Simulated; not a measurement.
Geometry optimisation, RKS B3LYP/cc-pVDZ.

The input (input.yaml):

```yaml
crystal:
  periodic: [false, false, false]
  atoms:
    - { symbol: C, position_ang: [-1.345, -1.5306, 0.0289] }
    - { symbol: C, position_ang: [0.0227, -1.4841, 0.5656] }
    - { symbol: Si, position_ang: [0.7398, 0.1949, 0.9154] }
    - { symbol: F, position_ang: [-0.1408, 0.9949, 1.9182] }
    - { symbol: C, position_ang: [1.028, 1.2461, -0.6185] }
    - { symbol: "N", position_ang: [-0.2363, 1.668, -1.2378] }
    - { symbol: H, position_ang: [-2.0608, -0.9741, 0.6983] }
    - { symbol: H, position_ang: [-1.4098, -0.976, -0.9657] }
    - { symbol: H, position_ang: [-1.7394, -2.4984, -0.0689] }
    - { symbol: H, position_ang: [0.6802, -2.0087, -0.1152] }
    - { symbol: H, position_ang: [0.0269, -2.0639, 1.5159] }
    - { symbol: H, position_ang: [2.0956, 0.0162, 1.6363] }
    - { symbol: H, position_ang: [1.5343, 2.1813, -0.3409] }
    - { symbol: H, position_ang: [1.6044, 0.7132, -1.3106] }
    - { symbol: H, position_ang: [-0.0397, 2.2581, -2.0172] }
    - { symbol: H, position_ang: [-0.783, 2.2405, -0.5596] }
basis:
  gaussian: { orbitals: cc-pVDZ }
hamiltonian:
  xc: b3lyp
relax:
  f_tol: 0.015
  max_steps: 40
```

Command:

```bash
$ dft run input.yaml --threads 2 --pin off --max-ram 3072MiB --backend cpu --events-out ev --progress --plain --runs-dir out
```

Problem. Where does it end, and by what steps?

Solution. The forces met the threshold. After 6 steps the energy has fallen by 0.635 eV; H8 moved furthest, 0.17 Å.

```json
{"step": "0", "energy less start (eV)": "0.0000", "largest force component (eV/Å)": "3.597", "accepted": "yes"}
{"step": "1", "energy less start (eV)": "-0.5220", "largest force component (eV/Å)": "1.626", "accepted": "yes"}
{"step": "2", "energy less start (eV)": "-0.6280", "largest force component (eV/Å)": "0.311", "accepted": "yes"}
{"step": "3", "energy less start (eV)": "-0.6341", "largest force component (eV/Å)": "0.088", "accepted": "yes"}
{"step": "4", "energy less start (eV)": "-0.6349", "largest force component (eV/Å)": "0.033", "accepted": "yes"}
{"step": "5", "energy less start (eV)": "-0.6351", "largest force component (eV/Å)": "0.020", "accepted": "yes"}
{"step": "6", "energy less start (eV)": "-0.6352", "largest force component (eV/Å)": "0.008", "accepted": "yes"}
```

```xyz
16
Properties=species:S:1:pos:R:3
C -1.400 -1.448 0.025
C 0.038 -1.492 0.573
Si 0.809 0.189 0.925
F -0.219 1.028 1.934
C 1.046 1.288 -0.599
N -0.248 1.568 -1.242
H -2.087 -1.003 0.764
H -1.456 -0.833 -0.886
H -1.772 -2.460 -0.207
H 0.710 -2.008 -0.139
H 0.084 -2.084 1.506
H 2.112 0.048 1.650
H 1.637 2.185 -0.310
H 1.682 0.723 -1.307
H -0.116 2.183 -2.048
H -0.840 2.093 -0.594
```

Whether the end is a true minimum wasn't checked by a vibrational analysis.

The run took 73 s on 2 threads of Arm Neoverse N1 (shared host), peak memory 0.39 GiB.
